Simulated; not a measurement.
Q: The mean radii <r> (bohr) of the occupied orbitals of an atom or ion are listed with their occupations. All-electron calculation, Dirac Kohn-Sham, BLYP, spin-unpolarised, spherical densities, finite nucleus; Fermi nuclear charge, rms radius of each element as measured or else 0.836 A^(1/3) + 0.57 fm. Program: a radial shooting solver on a logarithmic mesh with Libxc functionals.

orbital     occ.      <r>
1s1/2          2  0.01281
2s1/2          2  0.05291
2p1/2          2  0.04254
2p3/2          4  0.05333
3s1/2          2   0.1378
3p1/2          2   0.1290
3p3/2          4   0.1482
3d3/2          4   0.1274
3d5/2          6   0.1330
4s1/2          2   0.2938
4p1/2          2   0.2905
4p3/2          4   0.3253
4d3/2          4   0.3175
4d5/2          6   0.3273
4f5/2    4.28571   0.3055
4f7/2    5.71429   0.3100
5s1/2          2   0.5609
5p1/2          2   0.5701
5p3/2          4   0.6232
6s1/2          2   0.9402

Name the element and its charge. Open shells, if any, are shared by 2j + 1.

A: Z = 96, curium, charge +30: Cm30+ in [Xe] 4f10 6s2. The 1s radius gives Z: for a bare nucleus <r> = (2 gamma + 1)/(2Z) with gamma = sqrt(1 - (Z/c)^2), 0.01264 bohr for Z = 96, and screening makes it slightly larger (0.01281 here). The occupations add up to 66, and the charge is Z minus that.

The calculation behind this took 0.11 s of wall time on one thread (processor not recorded).
